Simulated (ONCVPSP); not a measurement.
# Scattering properties, ONCV potential for germanium

```json
{
  "Element": "Ge",
  "Generator": "ONCVPSP 4.0.1",
  "Type": "optimised norm-conserving Vanderbilt (ONCV)",
  "Functional": "revPBE",
  "Relativity": "scalar-relativistic",
  "Frozen core": "[Ar] 3d10",
  "Valence charge": "4",
  "Reference configuration": "4s2 4p2",
  "Partial waves": "4s: rc 1.45 bohr, ncon 4, nbas 7, qcut 4.7 1/bohr, 3 projectors, debl 0.6 Ha; 4p: rc 2.30 bohr, ncon 4, nbas 7, qcut 3.8 1/bohr, 2 projectors, debl 3.7 Ha",
  "Local potential": "polynomial inside 0.95 bohr (lpopt 5, dvloc0 0 Ha)",
  "Core correction": "Teter function, fcfact 2.75, rcfact 1.5"
}
```

The phase is arctan(r·R′/R) of the radial function R(r), unwrapped; energies in Ha, scanned from -2 to 5 Ha. A pole is an energy at which the radial function vanishes at the test radius. The pseudo phase is shifted by a multiple of π to meet the all-electron one at the reference energy, and phase errors are pseudo minus all-electron; the curves can meet again beyond the range given. Levels narrower than the energy grid can be missing from the lists of poles.

| channel | radius (bohr) | reference energy (Ha) | poles, all-electron | poles, pseudo | unbroken range about the reference energy with phases within 0.05 rad | phase error 1 Ha above the reference energy (rad) |
| --- | --- | --- | --- | --- | --- | --- |
| s | 1.48 | -0.43 | 4.38 | 4.36 | the whole range | +0.000 |
| p | 2.34 | -0.14 | 0.94 | 0.94, 4.90 | below 4.9 | -0.002 |

Note: ghosts flagged at negative energy: s at -177.0 eV; GHOST(+) flagged for p at 137.5 eV, s at 242.3 eV. A true bound ghost makes a file unfit for plane-wave use.

Phases in the s channel:

| E (Ha) | all-electron | pseudo |
| --- | --- | --- |
| -1.98 | 0.878 | 0.878 |
| -1.62 | 0.728 | 0.728 |
| -1.26 | 0.508 | 0.508 |
| -0.90 | 0.192 | 0.192 |
| -0.54 | -0.197 | -0.197 |
| -0.18 | -0.566 | -0.566 |
| 0.18 | -0.843 | -0.843 |
| 0.54 | -1.032 | -1.032 |
| 0.90 | -1.163 | -1.163 |
| 1.26 | -1.255 | -1.255 |
| 1.62 | -1.324 | -1.324 |
| 1.98 | -1.378 | -1.378 |
| 2.34 | -1.420 | -1.420 |
| 2.70 | -1.456 | -1.456 |
| 3.06 | -1.486 | -1.486 |
| 3.42 | -1.512 | -1.512 |
| 3.78 | -1.536 | -1.536 |
| 4.14 | -1.557 | -1.558 |
| 4.50 | -1.577 | -1.579 |
| 4.86 | -1.597 | -1.599 |

Cost: the ONCVPSP run behind this took 2.6 s (wall time) on one thread (processor not recorded).
